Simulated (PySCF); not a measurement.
C₂H₇BO. Atoms are numbered in the order given.

```xyz
11

B      0.4967    -0.8820     1.5431
H     -0.6063    -1.2588     1.8761
H      1.5097    -1.2871     2.0546
O      0.6360     0.0290     0.5618
C     -0.4767     0.5844    -0.1438
C     -0.4254     0.1766    -1.6057
H     -1.4168     0.2543     0.3314
H     -0.4041     1.6792    -0.0437
H     -0.5303    -0.9143    -1.7114
H     -1.2428     0.6604    -2.1627
H      0.5319     0.4782    -2.0569
```

The structure is a stationary point at TPSSh-D3(BJ)/def2-SVP. This is a generated structure with no PubChem entry under its InChIKey; it may be hypothetical. The values are those of a single conformer.

Computed with PBE/def2-TZVP (PySCF).

Atomic charges (e):

| atom | Löwdin | IAO | meta-Löwdin | Mulliken |
|---|---|---|---|---|
| B1 | -0.48 | 0.09 | 0.06 | 0.01 |
| H2 | 0.04 | -0.02 | ___ | -0.02 |
| H3 | 0.04 | 0.00 | ___ | 0.00 |
| O4 | 0.37 | -0.32 | -0.30 | -0.18 |
| C5 | -0.31 | -0.05 | 0.00 | -0.02 |
| C6 | -0.31 | -0.44 | ___ | -0.34 |
| H7 | 0.13 | 0.13 | 0.10 | 0.09 |
| H8 | 0.13 | 0.15 | 0.12 | 0.11 |
| H9 | 0.13 | 0.15 | ___ | 0.12 |
| H10 | 0.13 | 0.15 | ___ | 0.12 |
| H11 | 0.13 | 0.15 | ___ | 0.12 |

**Question.** Some entries are withheld; supply them. (The exact figures need the calculation; the answer reports its results.)

**Answer.** 
- H2, meta-Löwdin: -0.02
- H3, meta-Löwdin: 0.01
- C6, meta-Löwdin: -0.35
- H9, meta-Löwdin: 0.12
- H10, meta-Löwdin: 0.12
- H11, meta-Löwdin: 0.12

**Question.** Give the Mayer and Wiberg (Löwdin basis) orders of the bonds. (The exact figures need the calculation; the answer reports its results.)

**Answer.** 
| bond | Mayer | Wiberg |
|---|---|---|
| B1–H2 | 0.97 | 0.93 |
| B1–H3 | 0.97 | 0.94 |
| B1–O4 | 1.42 | 2.04 |
| O4–C5 | 0.93 | 1.33 |
| C5–C6 | 1.03 | 1.33 |
| C5–H7 | 0.94 | 0.86 |
| C5–H8 | 0.95 | 0.87 |
| C6–H9 | 0.96 | 0.90 |
| C6–H10 | 0.96 | 0.90 |
| C6–H11 | 0.96 | 0.90 |
